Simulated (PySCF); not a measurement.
Screening by computed properties: pick the candidate that meets the target.

Species are written as SMILES; each is one conformer at its optimised geometry, gas phase, non-relativistic unless stated; the electronic structure was computed with PySCF and density fitting.

Dipoles, sizes and rotational constants follow the conformer. The torsions of the flexible species, by atom-mapped SMILES:
- `[CH2:1]1[CH2:2][CH:3]1[CH:4]1[CH2:5][SiH2:6][CH2:7]1`: C2–C3–C4–C5 88°
- `[CH2:1]=[CH:2][O:3][SiH:4]([F:5])[F:6]`: C1–C2–O3–Si4 179°, C2–O3–Si4–F5 -76°

(1) Wanted: HOMO energy above -7.65 eV (PBE0/def2-SVPD) and electronic spatial extent ⟨r²⟩ about the centre of nuclear charge above 1300 bohr² (PBE0/def2-SVPD), at GFN2-xTB geometries. Which candidate meets both?
A. `CC#C[Si](C)(C)C`
B. `C=CO[SiH](F)F`
C. `C=C1C[C@@]1(C)C#N`
D. `C1CC1C1C[SiH2]C1`

(2) Wanted: dipole moment below 0.5 D (PBE0/def2-SVPD) and static isotropic polarisability above 80 au (PBE0/def2-SVPD), at GFN2-xTB geometries. Which candidate meets both?
A. `C=C1C[C@@]1(C)C#N`
B. `CC#C[Si](C)(C)C`
C. `C=CO[SiH](F)F`
D. `C1CC1C1C[SiH2]C1`

## Answers

(1) A. Computed values:
```csv
species,HOMO energy,electronic spatial extent ⟨r²⟩ about the centre of nuclear charge
C=C1C[C@@]1(C)C#N,-8.23 eV,739 bohr²
C1CC1C1C[SiH2]C1,-7.72 eV,1159 bohr²
C=CO[SiH](F)F,-7.59 eV,798 bohr²
CC#C[Si](C)(C)C,-7.39 eV,1359 bohr²
```

(2) D. Computed values:
| species | dipole moment | static isotropic polarisability |
| --- | --- | --- |
| C1CC1C1C[SiH2]C1 | 0.33 D | 94.0 au |
| CC#C[Si](C)(C)C | 0.71 D | 100.0 au |
| C=CO[SiH](F)F | 1.50 D | 51.7 au |
| C=C1C[C@@]1(C)C#N | 4.26 D | 73.4 au |

Timing: 4 timed runs behind this (TDDFT PBE0/def2-SVPD; inputs of 10 to 19 atoms) took 12 to 49 s of wall time each, on one thread of various Arm Neoverse and Intel Xeon processors. The hosts were shared with other jobs, which can slow a run.
